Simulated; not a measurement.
Problem. All-electron atom: Sg5+ in [Rn] 5f14 7s1 (not the ground configuration). Calculated with a radial shooting solver on a logarithmic mesh with Libxc functionals: scalar-relativistic Kohn-Sham, BLYP, spin-polarised, spherical densities, finite nucleus; open shells are filled with parallel spins first (spin-orbit coupling, left out, can overturn this in heavy ions); Fermi nuclear charge, rms radius 5.97 fm (estimated from 0.836 A^(1/3) + 0.57 fm). Some entries of the table are withheld. Estimate them.

| orbital | occ. | eigenvalue (eV) | <1/r> (bohr^-1) | <r> (bohr) |
|---|---|---|---|---|
| 1s up | 1 | -165770.4 | 163.2 | 0.01087 |
| 1s down | 1 | -165770.4 | 163.2 | 0.01087 |
| 2s up | 1 | -32905.26 | 38.56 | 0.04558 |
| 2s down | 1 | -32905.24 | 38.56 | 0.04558 |
| 2p up | 3 | -25662.96 | 29.09 | 0.04465 |
| 2p down | 3 | -25662.95 | 29.09 | 0.04465 |
| 3s up | 1 | -8716.228 | 13.93 | 0.1184 |
| 3s down | 1 | -8716.216 | 13.93 | 0.1184 |
| 3p up | 3 | -6766.048 | 11.35 | 0.1262 |
| 3p down | 3 | -6766.037 | 11.35 | 0.1262 |
| 3d up | 5 | -5437.826 | 10.31 | 0.1159 |
| 3d down | 5 | -5437.815 | 10.31 | 0.1159 |
| 4s up | 1 | -2445.527 | 6.108 | 0.2530 |
| 4s down | 1 | -2445.509 | 6.108 | 0.2530 |
| 4p up | 3 | -1812.751 | 5.115 | 0.2796 |
| 4p down | 3 | -1812.731 | 5.115 | 0.2796 |
| 4d up | 5 | -1306.636 | 4.596 | 0.2886 |
| 4d down | 5 | -1306.613 | 4.596 | 0.2886 |
| 4f up | 7 | -815.1631 | 4.250 | 0.2762 |
| 4f down | 7 | -815.1422 | 4.250 | 0.2762 |
| 5s up | 1 | -636.1101 | 2.866 | 0.5058 |
| 5s down | 1 | -636.0820 | 2.866 | 0.5058 |
| 5p up | 3 | -429.1900 | 2.390 | 0.5793 |
| 5p down | 3 | -429.1591 | 2.390 | 0.5793 |
| 5d up | 5 | -250.3913 | 2.023 | 0.6614 |
| 5d down | 5 | -250.3467 | 2.024 | 0.6614 |
| 6s up | 1 | -147.3238 | 1.253 | (1) |
| 6s down | 1 | -147.2109 | 1.254 | (2) |
| 6p up | 3 | -95.7573 | 0.9777 | (3) |
| 6p down | 3 | -95.5163 | 0.9805 | (4) |
| 5f up | 7 | -86.6181 | 1.531 | 0.8527 |
| 5f down | 7 | -86.5355 | 1.533 | 0.8517 |
| 7s up | 1 | -51.4586 | 0.5528 | 2.317 |
| 7s down | 0 | -50.6546 | 0.5518 | 2.322 |

Solution. 
(1) 6s up <r> (bohr): 1.073
(2) 6s down <r> (bohr): 1.072
(3) 6p up <r> (bohr): 1.329
(4) 6p down <r> (bohr): 1.325

Time and hardware: the calculation behind this needed 0.38 s (wall time) on one thread (processor not recorded).
